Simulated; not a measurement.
Correlation energies from several functionals, in hartree. Species: Rn [Rn]; Mn+ [Ar] 3d5 4s1; He [He]; Si2+ [Ne] 3s2; Mn2+ [Ar] 3d5. Method: non-relativistic Kohn-Sham, exchange-only LDA, spin-polarised, spherical densities, point nucleus; computed with a radial shooting solver on a logarithmic mesh with Libxc functionals. Every spin shell is full or empty, so the densities are truly spherical. Functionals are evaluated on that one density, not self-consistently.

[
 {"functional": "PW92", "Rn": "-8.9884", "Mn+": "-1.9950", "He": "-0.11055", "Si2+": "-0.96657", "Mn2+": "-1.9739"},
 {"functional": "VWN5", "Rn": "-9.0240", "Mn+": "-2.0051", "He": "-0.11092", "Si2+": "-0.97120", "Mn2+": "-1.9839"},
 {"functional": "PZ", "Rn": "-8.9989", "Mn+": "-1.9834", "He": "-0.11039", "Si2+": "-0.96434", "Mn2+": "-1.9626"},
 {"functional": "Chachiyo", "Rn": "-8.8918", "Mn+": "-1.9565", "He": "-0.10753", "Si2+": "-0.94926", "Mn2+": "-1.9357"},
 {"functional": "PBE", "Rn": "-5.3191", "Mn+": "-1.0115", "He": "-0.040776", "Si2+": "-0.43188", "Mn2+": "-1.0029"},
 {"functional": "LYP", "Rn": "-4.6673", "Mn+": "-1.0383", "He": "-0.043400", "Si2+": "-0.49729", "Mn2+": "-1.0324"},
 {"functional": "P86", "Rn": "-5.9786", "Mn+": "-1.1465", "He": "-0.042864", "Si2+": "-0.49361", "Mn2+": "-1.1339"},
 {"functional": "PW91", "Rn": "-5.7020", "Mn+": "-1.1055", "He": "-0.044591", "Si2+": "-0.47867", "Mn2+": "-1.0959"},
 {"functional": "AM05", "Rn": "-8.4778", "Mn+": "-1.8302", "He": "-0.096127", "Si2+": "-0.87018", "Mn2+": "-1.8112"},
 {"functional": "OP (B88)", "Rn": "-4.5770", "Mn+": "-0.99759", "He": "-0.050542", "Si2+": "-0.47839", "Mn2+": "-0.99619"},
 {"functional": "revTPSS", "Rn": "-5.3626", "Mn+": "-1.0307", "He": "-0.045208", "Si2+": "-0.44896", "Mn2+": "-1.0234"},
 {"functional": "SCAN", "Rn": "-5.3452", "Mn+": "-1.0178", "He": "-0.037539", "Si2+": "-0.43748", "Mn2+": "-1.0010"},
 {"functional": "r2SCAN", "Rn": "-5.3653", "Mn+": "-1.0260", "He": "-0.037539", "Si2+": "-0.44127", "Mn2+": "-1.0078"}
]

Run times: 5 timed runs behind this took 0.14 to 0.66 s of wall time each (median 0.31 s), on one thread (processor not recorded).
